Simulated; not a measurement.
trans-dichloroethylene (C2H2Cl2), singlet, geometry from GFN2-xTB. Base run: HF/3-21G run with an electronic-structure code.

Geometry (Å):
```xyz
6

Cl     2.1033     0.3610     0.0183
C      0.5523    -0.3648    -0.0012
C     -0.5523     0.3648     0.0012
Cl    -2.1033    -0.3610    -0.0183
H      0.5583    -1.4433    -0.0154
H     -0.5583     1.4433     0.0154
```
All else is at the program's defaults.
Base energy -991.01215 Eh.

The base run was repeated with changes; each row names its change, and settings that it needs were set with it.

| change | ΔE vs base (mEh) |
|---|---|
| base | 0.000 |
| point_charge = charge:1.0 position_ang:-2.7161, -0.3224, 4.3449 | -3.033 |
| point_charge = charge:-1.0 position_ang:-3.3392, -3.5006, 1.7188 | -0.520 |
| point_charge = charge:0.5 position_ang:4.5292, -2.4125, -0.1583 | -1.468 |
| lower_state_search = off | 0.000 |
| accuracy = high | -0.017 |
| nuclear_model = gaussian | 0.673 |
| lower_state_search = light | 0.000 |
| lower_state_search = full | 0.000 |
| fitting.mean_field = def2-universal-JKFIT | 0.163 |
| forces = on | 0.000 |
